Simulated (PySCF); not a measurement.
The vertical singlet excitations below were computed for one of the candidates. Theory: PySCF, TDDFT CAM-B3LYP/def2-SVPD, vertical, gas phase, core orbitals frozen in the response. Geometries: GFN2-xTB, one conformer each.

```json
{"state": "S1", "E (eV)": "3.24", "f": "0.094"}
{"state": "S2", "E (eV)": "3.44", "f": "0.0003"}
{"state": "S3", "E (eV)": "5.58", "f": "0.0001"}
{"state": "S4", "E (eV)": "5.97", "f": "0.0010"}
{"state": "S5", "E (eV)": "6.51", "f": "0.300"}
{"state": "S6", "E (eV)": "6.70", "f": "0.0002"}
{"state": "S7", "E (eV)": "6.85", "f": "0.0004"}
{"state": "S8", "E (eV)": "7.02", "f": "0.015"}
```

Triplets computed (Tamm–Dancoff): 2.06, 2.89, 4.60 eV.

Orbital energies (eV): HOMO-3 -12.20, HOMO-2 -11.64, HOMO-1 -9.76, HOMO -7.92, LUMO -1.88, LUMO+1 1.02, LUMO+2 1.53.

Problem. Which structure fits? All have the formula C5H3FO.
A. `C#C[C@H](F)C=C=O`
B. `C#CC(=O)/C=C\F`
C. `C=Cc1c(F)c1=O`
D. `O=CC1=CC/1=C\F`

Solution. D. Its S1, at 3.24 eV, is the lowest among the candidates; the nearest of the others has S1 at 3.79 eV. S1 is HOMO→LUMO (97%). Löwdin shares by element: HOMO carbon 68% or more, fluorine 13% (atoms not listed hold the other 19%); LUMO carbon 64% or more, oxygen 23%. At the same level the other candidates give, for their lowest levels:
- `C#C[C@H](F)C=C=O`: 3.79 eV (f 0.001); 6.20 eV (f 0.013); 6.51 eV (f 0.025); 6.61 eV (f 0.039); 6.90 eV (f 0.000); T1 3.44 eV; HOMO -8.88, LUMO -0.41 eV
- `C=Cc1c(F)c1=O`: 4.42 eV (f 0.001); 5.63 eV (f 0.429); 6.16 eV (f 0.001); 6.43 eV (f 0.031); 6.80 eV (f 0.000); T1 3.41 eV; HOMO -8.90, LUMO -1.03 eV
- `C#CC(=O)/C=C\F`: 3.81 eV (f 0.000); 4.78 eV (f 0.000); 5.54 eV (f 0.136); 5.85 eV (f 0.233); 7.01 eV (f 0.000); T1 3.28 eV; HOMO -9.61, LUMO -1.34 eV

The values belong to the conformer `[O:1]=[CH:2][C:3]1=[CH:4][C:5]/1=[CH:6]\[F:7]`: O1–C2–C3–C4 180°.

Run times: 4 timed runs behind this (TDDFT CAM-B3LYP/def2-SVPD; inputs of 10 atoms) took 21 to 40 s of wall time each, on one thread of Arm Neoverse N1 or Arm Neoverse V2. The hosts were shared with other jobs.
